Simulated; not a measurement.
The bohrium anion Bh- inside a hard spherical wall (all orbitals vanish at R), configuration held at [Rn] 5f14 6d6 7s2 and not refilled when levels cross. All-electron calculation, scalar-relativistic Kohn-Sham, LDA (Slater exchange, Perdew-Wang correlation), spin-unpolarised, spherical densities, point nucleus. Program: a radial shooting solver on a logarithmic mesh with Libxc functionals. Eigenvalues in eV, with the zero of energy where the potential of the charges vanishes at infinity; a dash marks a level that is unbound or too diffuse for the functional's potential to be trusted. A positive occupied level is held by the wall or, in an anion where self-interaction has pushed it up, behind a barrier. The pressure on the wall is -dE/dV.

R (bohr)	E (hartree)	kinetic (hartree)	e(6p)	e(5f)	e(7s)	e(6d)	e(7p, empty)	e(7d, empty)	pressure (GPa)
20	-41549.2086	53603.581	-37.020	-29.245	-1.577	1.797	2.181	2.625	0.000516
15	-41549.2079	53603.578	-36.855	-29.079	-1.445	1.945	2.787	3.877	0.00227
12	-41549.2066	53603.579	-36.682	-28.904	-1.315	2.097	3.260	5.243	0.0130
8	-41549.1899	53603.657	-35.757	-27.960	-0.635	2.903	4.889	9.868	0.518
6	-41549.1030	53604.095	-33.515	-25.634	1.157	4.864	8.195	17.417	6.69
5	-41548.9116	53604.965	-30.580	-22.523	3.872	7.530	12.785	26.404	30.4
4	-41548.2522	53607.668	-24.614	-15.994	10.899	13.508	24.214	45.901	176
3.5	-41547.3605	53611.183	-19.441	-10.149	18.772	19.368	36.645	64.895	489

Cost: 8 timed runs behind this took 0.2 to 0.33 s of wall time each (median 0.23 s), on one thread (processor not recorded).
